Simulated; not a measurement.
`C/C=[C](/F)[ZnH]` + CH₄ → `C/C=C(/C)F` + `[ZnH2]` at 600 K and 1 bar (formal exchange of groups at a C–Zn bond).

Program: an electronic-structure code. Geometries: PBE0-D4/def2-TZVP. ΔE: electronic, gas phase. CBS: MP2 limit from def2 TZ/QZ plus the TZ coupled-cluster correction, frozen cores. This one scheme is used for every species. Double bonds are as drawn, so ΔE can hold a change between cis and trans. Scalar relativity is left out up to krypton.

```json
{"species": "`C/C=[C](/F)[ZnH]`", "CCSD(T)/CBS energy (Eh)": "-1995.28907", "H − E (kJ/mol)": "236.9", "S (J/(mol·K))": "426.5"}
{"species": "CH₄", "CCSD(T)/CBS energy (Eh)": "-40.46206", "H − E (kJ/mol)": "140.4", "S (J/(mol·K))": "215.7"}
{"species": "`C/C=C(/C)F`", "CCSD(T)/CBS energy (Eh)": "-256.19879", "H − E (kJ/mol)": "321.1", "S (J/(mol·K))": "404.7"}
{"species": "`[ZnH2]`", "CCSD(T)/CBS energy (Eh)": "-1779.54550", "H − E (kJ/mol)": "52.6", "S (J/(mol·K))": "230.0"}
```

H − E and S are ideal-gas, rigid-rotor, harmonic terms from PBE0-D4/def2-TZVP. 1 Eh = 2625.50 kJ/mol, R = 8.31446 J/(mol·K).

Question: By hand: ΔE, ΔH, ΔS and ΔG.

Answer: ΔE = (-256.19879) + (-1779.54550) − (-1995.28907) − (-40.46206) = 0.00684 Eh = 18.0 kJ/mol. Δ(H − E) = 321.1 + 52.6 − 236.9 − 140.4 = -3.6, so ΔH = 14.4 kJ/mol. ΔS = 404.7 + 230.0 − 426.5 − 215.7 = -7.5 J/(mol·K). ΔG = 14.4 − 600 × (-7.5)/1000 = 18.9 kJ/mol.

Question: By hand: the equilibrium constant, and the temperature at which ΔG would vanish if ΔH and ΔS stayed fixed.

Answer: log₁₀ K = −ΔG/(RT ln 10) = -1.6. ΔH and −TΔS have one sign here, so there is no such temperature.

The number of gas molecules stays the same, so ΔS is small and ΔH decides. A doubt of 5 kJ/mol in ΔE shifts log₁₀ K by 0.4 here. These are equilibria of isolated gas molecules and say nothing of rates. Largest T1 diagnostic: 0.016 (customary marks: 0.02 for closed shells, 0.045 for open ones).

Wall times of runs on species here (3 to 12 atoms): PBE0-D4/def2-TZVP relaxation (4 runs), 0.85 to 31 s each; PBE0-D4/def2-TZVP vibrational analysis (4 runs), 1.7 to 86 s each. They ran on 2 to 4 threads of Arm Neoverse V1 or Intel Xeon 6975P-C (where recorded). Some hosts were shared, and the program was a development build.
